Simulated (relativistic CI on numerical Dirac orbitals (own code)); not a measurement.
Method of calculation: Dirac-Coulomb-Breit CI, KLI orbitals optimised for each configuration, a model potential for QED, valence Slater integrals scaled by 0.85, P86 correlation energy added to each configuration (own radial code, finite nucleus).

Configuration list (outside the closed core [Rn] 5f14): 6d⁴7s², 6d³7s²7p, 6d⁵7s, 6d⁴7s7p, 6d⁶, 6d⁴7s7d, 6d³7s²8s, 6d³7s²8p, 6d³7s²7d, 6d⁵7p, 6d³7s²9s, 6d³7s²6f, 6d³7s²9p, 6d³7s²8d, 6d³7s²10s, 6d⁴7s8s, 6d³7s²7f, 6d³7s²10p, 6d³7s²9d, 6d³7s²5g, 6d³7s²10d, 6d⁵7d, 6d²7s²7p7d, 6d²7s²7p², 6d7s²7p³, 6d²7s7p³, 6d²7s7p²7d, 6d7s²7p²8s, 6d7s²7p²8p, 6d⁴7p², 6d³7p³, 6d³7p²8s, 6d³7p²8p. Double excitations out of closed p, d and f shells are left out; levels of such configurations are missing from the list, as are those of other unlisted configurations, and high levels can miss mixing partners. These lack a partner that the ground configuration has and come out too high: 6d³7s²7d, 6d³7s²9s, 6d³7s²6f, 6d³7s²9p, 6d³7s²8d.

For a near-neutral ion this model can misplace configurations by up to about 10,000 cm⁻¹ (more where the count of f electrons changes) and terms by 10 to 25 % of their spread. Rates follow the energies as ν³ (E1, M1) or ν⁵ (E2), so they and the lifetimes can be off by large factors. The fine structure of a lone outer electron comes out too small, for d and f at times inverted, and misplaced configurations move strength between like terms.

Outline of the computed level scheme of Sg I. Lowest level of each configuration: 6d⁴7s² ⁵D0 at 0.0000 eV; 6d³7s²7p ⁵G°2 at 1.3042 eV; 6d⁴7s7p ⁵D°0 at 1.9151 eV; 6d⁵7s ⁷S3 at 1.9631 eV.

Some strong electric-dipole decays among the lowest 45 levels: 6d³7s²7p ⁵D°0 → 6d⁴7s² ⁵D1 (1.1e+07 s⁻¹); 6d³7s²7p ⁵D°1 → 6d⁴7s² ⁵D2 (5.1e+06 s⁻¹); 6d³7s²7p ⁵D°1 → 6d⁴7s² ⁵D1 (4.3e+06 s⁻¹); 6d³7s²7p ³D°2 → 6d⁴7s² ⁵D3 (1.9e+06 s⁻¹); 6d³7s²7p ³H°4 → 6d⁴7s² ⁵D4 (1.4e+06 s⁻¹); 6d⁴7s7p ⁷F°3 → 6d⁴7s² ⁵D3 (1.3e+06 s⁻¹).

Rates of lines that live on the mixing of spin multiplicities can be off by large factors.

LS names give the leading component of a level, which can be under half, so a name can repeat, a term be missing and a line seem to break the LS rules.

The calculation behind this took 16 s on one thread of Arm Neoverse V2. The host was shared, so the time is rough.
